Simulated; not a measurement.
Several starts with the same atoms were relaxed. Cl2H4Si2, drawn as Cl[SiH2][SiH2]Cl. Multiplicity 1 throughout.

Each start was first relaxed at a cheaper level, as named. Atoms are numbered as in the pre-relaxed start A:

```xyz
8

Cl     2.0868     1.0561    -1.1552
Si     1.1453    -0.2403     0.1375
Si    -1.1753     0.0002    -0.0838
Cl    -1.7174     1.9002     0.4943
H      1.5841     0.0769     1.5185
H      1.5609    -1.6241    -0.2084
H     -1.5993    -0.1982    -1.4914
H     -1.8851    -0.9706     0.7885
```
Charge 0, spin multiplicity 1.

Method: frozen-core MP2/def2-TZVP, restricted as run.

|  | start | first stationary point | final structure | point group; torsions Cl1-Si2-Si3-Cl4 (°) | ΔE (kcal/mol) |
|---|---|---|---|---|---|
| A | force-field geometry of the drawing; pre-relaxed with PBE0/def2-TZVP | minimum | same bonds | C2; -62 | 0.4 |
| B | torsions set: Cl1-Si2-Si3-Cl4 = 0 deg; pre-relaxed with PBE0/def2-TZVP | first-order saddle (C2v; mode on H; against the end: another conformation, Cl–Si–Si–Cl torsions 0° against 62°) | same bonds | C2; -62 | 0.4 |
| C | torsions set: Cl1-Si2-Si3-Cl4 = 180 deg; pre-relaxed with PBE0/def2-TZVP | minimum | same bonds | C2h; 180 | 0.0 |

A symmetric start tends to keep its symmetry and may stop on a saddle point; such points were followed down their imaginary modes. ΔE is the electronic energy of the final structure above the lowest one found. Bonds are judged by distance (1.2 times the sum of covalent radii, 1.32 for bridging hydrogen, 1.5 where pieces are held stiffly; atoms across a flat four-ring of two O, N, S or halogen bridges, and doubly bridged s-block atoms, are not joined). An optimiser finds the nearest stationary point, so a lower structure may exist.
